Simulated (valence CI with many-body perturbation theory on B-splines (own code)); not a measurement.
E1 transitions of Sg⁹⁹⁺

Level of theory: relativistic CI+MBPT: five valence electrons over a frozen Dirac-Fock core [He], radial functions for each j: 11 s, 11 p, 10 d, 8 f, 5 g, 2 h, with the one-electron correlation potential Σ1 (screened to all orders), the two-electron term Σ2, the three-electron term Σ3, Breit, model QED; selected single and double excitations, second order for the rest, scaled by the run's own slope (own B-spline code, finite nucleus).

No measured spectrum was set against this ion. As an estimate, large intervals hold to a few tenths of a per cent, small ones and those within an open d or f shell to about a per cent. Among the levels kept, up to 5700 cm⁻¹ of a level comes from second order outside the variational space, and about a tenth of that is noise between levels of different J, which matters for small intervals.

Lines 1 to 50 of 599 in falling wavelength, among levels below 266060 × 10³ cm⁻¹, chosen from the strongest by gf and those to the six lowest levels. Wavelengths and rates use the calculated energies. Electric multipoles are in the length gauge, E1 and E2 with the static RPA response of the core. Weak lines are less certain than strong ones. Lines between different terms over intervals too small for the method are left out, as are lines whose strength nearly cancels. The highest levels of a list are the least certain.

Levels are named by their leading jj configuration (3d3/2^4 stands for four electrons in 3d with j = 3/2), which in mixed levels can hold well under half, so a name can repeat and another be missing. Letters in brackets count levels of one name in rising energy.

| λ vac (nm) | Upper | Lower | A (s⁻¹) | S (a.u.) |
| --- | --- | --- | --- | --- |
| 108.8 | (2s^2 2p1/2^2 6h11/2) J=11/2 | (2s^2 2p1/2^2 6g9/2) J=9/2 | 6.32e+07 | 4.81e-01 |
| 91.40 | (2s^2 2p1/2^2 6d3/2) J=3/2 | (2s^2 2p1/2^2 6p3/2) J=3/2 | 4.21e+07 | 6.34e-02 |
| 71.44 | (2s^2 2p1/2^2 6h9/2) J=9/2 | (2s^2 2p1/2^2 6g7/2) J=7/2 | 2.18e+08 | 3.91e-01 |
| 68.60 | (2s^2 2p1/2^2 6g9/2) J=9/2 | (2s^2 2p1/2^2 6f7/2) J=7/2 | 4.46e+08 | 7.10e-01 |
| 61.69 | (2s^2 2p1/2^2 6p1/2) J=1/2 | (2s^2 2p1/2^2 6s) J=1/2 | 6.44e+08 | 1.49e-01 |
| 52.06 | (2s^2 2p1/2^2 5d3/2) J=3/2 | (2s^2 2p1/2^2 5p3/2) J=3/2 | 1.02e+08 | 2.84e-02 |
| 40.49 | (2s^2 2p1/2^2 5g9/2) J=9/2 | (2s^2 2p1/2^2 5f7/2) J=7/2 | 6.77e+08 | 2.22e-01 |
| 40.47 | (2s^2 2p1/2^2 6g7/2) J=7/2 | (2s^2 2p1/2^2 6f5/2) J=5/2 | 2.09e+09 | 5.46e-01 |
| 34.71 | (2s^2 2p1/2^2 5p1/2) J=1/2 | (2s^2 2p1/2^2 5s) J=1/2 | 1.64e+09 | 6.78e-02 |
| 34.35 | (2s^2 2p1/2^2 6f7/2) J=7/2 | (2s^2 2p1/2^2 6d5/2) J=5/2 | 4.59e+09 | 7.34e-01 |
| 23.81 | (2s^2 2p1/2^2 5g7/2) J=7/2 | (2s^2 2p1/2^2 5f5/2) J=5/2 | 3.20e+09 | 1.70e-01 |
| 23.70 | (2s^2 2p1/2^2 4d3/2) J=3/2 | (2s^2 2p1/2^2 4p3/2) J=3/2 | 3.86e+08 | 1.01e-02 |
| 19.82 | (2s^2 2p1/2^2 5f7/2) J=7/2 | (2s^2 2p1/2^2 5d5/2) J=5/2 | 9.81e+09 | 3.02e-01 |
| 17.16 | (2s^2 2p1/2^2 4p1/2) J=1/2 | (2s^2 2p1/2^2 4s) J=1/2 | 5.05e+09 | 2.52e-02 |
| 16.93 | (2s^2 2p1/2^2 6f5/2) J=5/2 | (2s^2 2p1/2^2 6d3/2) J=3/2 | 3.55e+10 | 5.10e-01 |
| 15.39 | (2s^2 2p1/2^2 6d5/2) J=5/2 | (2s^2 2p1/2^2 6p3/2) J=3/2 | 5.50e+10 | 5.93e-01 |
| 10.31 | (2s^2 2p1/2^2 4f7/2) J=7/2 | (2s^2 2p1/2^2 4d5/2) J=5/2 | 1.95e+10 | 8.43e-02 |
| 9.732 | (2s^2 2p1/2^2 5f5/2) J=5/2 | (2s^2 2p1/2^2 5d3/2) J=3/2 | 7.68e+10 | 2.10e-01 |
| 9.129 | (2s^2 2p1/2^2 3d3/2) J=3/2 | (2s^2 2p1/2^2 3p3/2) J=3/2 | 1.52e+09 | 2.28e-03 |
| 8.862 | (2s^2 2p1/2^2 5d5/2) J=5/2 | (2s^2 2p1/2^2 5p3/2) J=3/2 | 1.31e+11 | 2.69e-01 |
| 8.618 | (2s 2p1/2^2 2p3/2 3p1/2) J=5/2 | (2s 2p1/2^2 2p3/2 3s) J=3/2 [a] | 5.08e+09 | 9.62e-03 |
| 8.463 | (2s 2p1/2^2 2p3/2 3d3/2) J=5/2 [b] | (2s 2p1/2^2 2p3/2 3p3/2) J=5/2 [b] | 1.22e+09 | 2.19e-03 |
| 8.285 | (2s 2p1/2^2 2p3/2 3p1/2) J=3/2 [a] | (2s 2p1/2^2 2p3/2 3s) J=3/2 [a] | 2.10e+09 | 2.36e-03 |
| 7.654 | (2s^2 2p1/2 2p3/2 3p1/2) J=5/2 | (2s^2 2p1/2 2p3/2 3s) J=3/2 [b] | 7.51e+09 | 9.97e-03 |
| 7.649 | (2s 2p1/2^2 2p3/2 3p1/2) J=1/2 | (2s 2p1/2^2 2p3/2 3s) J=3/2 [b] | 1.23e+10 | 5.42e-03 |
| 7.646 | (2s 2p1/2^2 2p3/2 3p1/2) J=3/2 [b] | (2s 2p1/2^2 2p3/2 3s) J=3/2 [b] | 7.72e+09 | 6.81e-03 |
| 7.489 | (2s^2 2p1/2 2p3/2 3d3/2) J=7/2 | (2s^2 2p1/2 2p3/2 3p3/2) J=7/2 | 2.26e+09 | 3.75e-03 |
| 7.466 | (2s^2 2p1/2 2p3/2 3p1/2) J=3/2 [a] | (2s^2 2p1/2 2p3/2 3s) J=1/2 | 4.79e+09 | 3.93e-03 |
| 7.302 | (2s^2 2p1/2 2p3/2 3p1/2) J=3/2 [a] | (2s^2 2p1/2 2p3/2 3s) J=5/2 | 4.18e+09 | 3.21e-03 |
| 7.203 | (2s 2p1/2^2 2p3/2 3d3/2) J=7/2 | (2s 2p1/2^2 2p3/2 3p3/2) J=7/2 | 2.69e+09 | 3.97e-03 |
| 7.034 | (2s^2 2p1/2 2p3/2 3p1/2) J=5/2 | (2s^2 2p1/2 2p3/2 3s) J=5/2 | 8.82e+09 | 9.09e-03 |
| 6.922 | (2s^2 2p1/2 2p3/2 3p1/2) J=1/2 | (2s^2 2p1/2 2p3/2 3s) J=3/2 [a] | 1.69e+10 | 5.54e-03 |
| 6.799 | (2s^2 2p1/2 2p3/2 3p1/2) J=3/2 [a] | (2s^2 2p1/2 2p3/2 3s) J=3/2 [a] | 8.95e+09 | 5.55e-03 |
| 6.747 | (2s 2p1/2^2 2p3/2 3p1/2) J=3/2 [b] | (2s 2p1/2^2 2p3/2 3s) J=1/2 | 9.94e+09 | 6.03e-03 |
| 6.625 | (2s^2 2p1/2^2 3p1/2) J=1/2 | (2s^2 2p1/2^2 3s) J=1/2 | 2.33e+10 | 6.69e-03 |
| 6.398 | (2s^2 2p1/2 2p3/2 3d3/2) J=5/2 [b] | (2s^2 2p1/2 2p3/2 3p3/2) J=5/2 [a] | 2.46e+09 | 1.91e-03 |
| 6.279 | (2s 2p1/2^2 2p3/2 3p1/2) J=5/2 | (2s 2p1/2^2 2p3/2 3s) J=5/2 | 1.34e+10 | 9.85e-03 |
| 6.100 | (2s 2p1/2^2 2p3/2 3p1/2) J=3/2 [a] | (2s 2p1/2^2 2p3/2 3s) J=5/2 | 2.43e+10 | 1.09e-02 |
| 5.100 | (2s^2 2p1/2^2 4f5/2) J=5/2 | (2s^2 2p1/2^2 4d3/2) J=3/2 | 1.49e+11 | 5.85e-02 |
| 4.721 | (2s^2 2p1/2 2p3/2 3p1/2) J=3/2 [b] | (2s^2 2p1/2 2p3/2 3s) J=3/2 [b] | 1.38e+10 | 2.86e-03 |
| 4.539 | (2s^2 2p1/2 2p3/2 3p1/2) J=3/2 [b] | (2s^2 2p1/2 2p3/2 3s) J=1/2 | 1.13e+10 | 2.08e-03 |
| 4.517 | (2s^2 2p1/2^2 4d5/2) J=5/2 | (2s^2 2p1/2^2 4p3/2) J=3/2 | 3.58e+11 | 9.76e-02 |
| 4.478 | (2s^2 2p1/2 2p3/2 3p1/2) J=3/2 [b] | (2s^2 2p1/2 2p3/2 3s) J=5/2 | 4.43e+10 | 7.85e-03 |
| 4.283 | (2s^2 2p1/2 2p3/2 3p1/2) J=3/2 [b] | (2s^2 2p1/2 2p3/2 3s) J=3/2 [a] | 1.15e+10 | 1.78e-03 |
| 4.141 | (2s^2 2p1/2^2 6d3/2) J=3/2 | (2s^2 2p1/2^2 6p1/2) J=1/2 | 2.14e+12 | 3.00e-01 |
| 4.052 | (2s^2 2p1/2^2 6p3/2) J=3/2 | (2s^2 2p1/2^2 6s) J=1/2 | 2.32e+12 | 3.05e-01 |
| 2.689 | (2s 2p1/2^2 2p3/2 3p1/2) J=5/2 | (2s^2 2p1/2 2p3/2 3p1/2) J=3/2 [b] | 1.95e+10 | 1.12e-03 |
| 2.370 | (2s 2p1/2^2 2p3/2 3d5/2) J=7/2 [a] | (2s 2p1/2^2 2p3/2 3p3/2) J=5/2 [b] | 2.11e+10 | 1.11e-03 |
| 2.357 | (2s^2 2p1/2^2 5d3/2) J=3/2 | (2s^2 2p1/2^2 5p1/2) J=1/2 | 5.27e+12 | 1.36e-01 |
| 2.340 | (2s 2p1/2^2 2p3/2 3d3/2) J=7/2 | (2s^2 2p1/2 2p3/2 3d3/2) J=5/2 [b] | 3.30e+10 | 1.67e-03 |

Run time: a run of the calculation behind this took 95 s of wall time on one thread of Arm Neoverse V1. The host was shared with other jobs.
